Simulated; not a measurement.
Born–Oppenheimer molecular dynamics of CH$_{6}$Al$_{2}$O (10 atoms, charge 0, multiplicity 1). It starts from a relaxed structure.

Level of theory: UKS PBE0-D4/STO-3G.

```
ensemble        : NVT, Langevin thermostat
time step       : 0.5 fs
steps asked     : 595
set temperature : 2000 K
friction        : 0.5 /fs
seed            : 436429
```

First frame:

```xyz
10
Properties=species:S:1:pos:R:3
C -1.073 -0.250 -1.232
Al 0.272 -0.293 0.144
O 1.092 -1.781 0.279
Al 0.893 1.419 1.607
H -1.815 -1.048 -1.107
H -1.630 0.692 -1.261
H -0.641 -0.388 -2.230
H 0.697 -2.397 -0.424
H 0.240 1.619 2.951
H 1.965 2.426 1.273
```

(1) What does the run give?

(2) What happens to the structure?

(3) How do temperature and energy run in time?

## Answers

(1) The run went to its last step.

* steps done: 595
* time covered: 297.5 fs
* mean temperature over the second half: 1900 K
* spread of the potential energy over the second half: 38.5 meV per atom
* mean potential energy of the second half above the start: 161.8 meV per atom

A run of 0.3 ps of so small a system gives no equilibrium averages. The friction is so strong that the motion is overdamped, so the time scale means little. Limits of this set-up: minimal basis.

(2) The same pairs are bonded in the first frame and the last. Pairs count as bonded within 1.25 times the sum of covalent radii (0.12 Å more for H–H). The details hang on the random start.

(3) 
```tsv
time (fs)	T (K)	potential energy less start (eV)
0.0	1800	0.000
9.5	2139	0.996
19.0	1946	1.334
28.5	2508	1.406
38.0	1956	1.458
47.5	1658	1.841
57.0	1874	2.025
66.5	1434	1.779
76.0	2562	1.241
85.5	1793	1.534
95.0	2147	1.741
104.5	1708	2.244
114.0	1658	1.429
123.5	1248	0.748
133.0	2339	1.337
142.5	1460	0.805
152.0	2084	0.830
161.5	2643	1.499
171.0	1582	1.973
180.5	1001	1.583
190.0	1519	2.517
199.5	1551	1.746
209.0	2180	2.015
218.5	1999	1.282
228.0	1571	2.433
237.5	2417	1.295
247.0	2446	1.772
256.5	1981	1.277
266.0	1214	2.159
275.5	2980	1.356
285.0	1093	1.715
294.5	1401	1.101
```

Time of the run: 15 min on 1 CPU thread of a shared host.
